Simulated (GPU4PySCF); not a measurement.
Cr(Bz)2 (C12H12Cr), SMILES [Cr].c1ccccc1.c1ccccc1 (of its parts, which are bonded in the computed structure), neutral, multiplicity 1.

The structure is a stationary point at PBE-D3(BJ)/def2-TZVP. The multiplicity is an assumed one; no other spin state was optimised. The isomer is the one that the SMILES or the coordinates give; other isomers of the formula were not compared.

Computed with PBE-D3(BJ)/def2-TZVP run with GPU4PySCF.

Frequencies are harmonic and unscaled.

Modes within 1.5 cm⁻¹ of each other (mostly degenerate sets) share a row, with their intensities summed.

| mode | ν (cm⁻¹) | IR (km/mol) | moving atoms (share of kinetic energy) |
|---|---|---|---|
| 1 | 52 | 0.0 | C 79 %, H 21 % |
| 2–3 | 148 | 0.3 | C 67 %, H 18 %, Cr 15 % |
| 4 | 269 | 0.0 | C 86 %, H 14 % |
| 5–6 | 340 | 0.0 | C 83 %, H 17 % |
| 7–8 | 381 | 0.0 | C 86 %, H 14 % |
| 9–10 | 443 | 0.0 | C 80 %, H 20 % |
| 11 | 468 | 164.7 | Cr 68 %, H 16 %, C 16 % |
| 12–13 | 494 | 102.3 | Cr 59 %, C 37 % |
| 14–15 | 606 | 0.0 | C 91 %, H 9 % |
| 16 | 614 | 0.0 | C 90 %, H 10 % |
| 17 | 615 | 0.0 | C 88 %, H 12 % |
| 18–19 | 618 | 0.0 | C 91 %, H 9 % |
| 20 | 782 | 0.0 | H 85 %, C 15 % |
| 21 | 788 | 36.9 | H 77 %, C 17 % |
| 22–25 | 822 | 0.0 | H 80 %, C 20 % |
| 26–27 | 850 | 14.6 | H 81 %, C 18 % |
| 28 | 881 | 0.0 | H 83 %, C 17 % |
| 29–30 | 887 | 0.0 | H 80 %, C 20 % |
| 31 | 892 | 0.0 | H 81 %, C 19 % |
| 32–33 | 973 | 14.6 | C 90 %, H 10 % |
| 34 | 979 | 0.0 | C 85 %, H 15 % |
| 35 | 989 | 0.0 | C 85 %, H 15 % |
| 36–37 | 994 | 0.0 | H 52 %, C 48 % |
| 38–39 | 997 | 7.8 | H 51 %, C 48 % |
| 40–41 | 1111 | 0.0 | H 83 %, C 17 % |
| 42 | 1119 | 0.0 | H 99 % |
| 43–45 | 1123 | 0.0 | H 100 % |
| 46–47 | 1304 | 0.0 | H 79 %, C 21 % |
| 48 | 1403 | 0.0 | C 99 % |
| 49 | 1405 | 0.0 | C 100 % |
| 50–51 | 1416 | 7.1 | C 52 %, H 48 % |
| 52–53 | 1418 | 0.0 | C 52 %, H 48 % |
| 54–55 | 1460 | 0.0 | C 84 %, H 16 % |
| 56–57 | 1504 | 0.0 | C 87 %, H 13 % |
| 58–59 | 3083 | 0.0 | H 92 % |
| 60–63 | 3089 | 0.0 | H 92 % |
| 64–67 | 3098 | 288.6 | H 92 %, C 8 % |
| 68 | 3100 | 49.2 | H 91 %, C 9 % |
| 69 | 3105 | 0.0 | H 91 %, C 9 % |
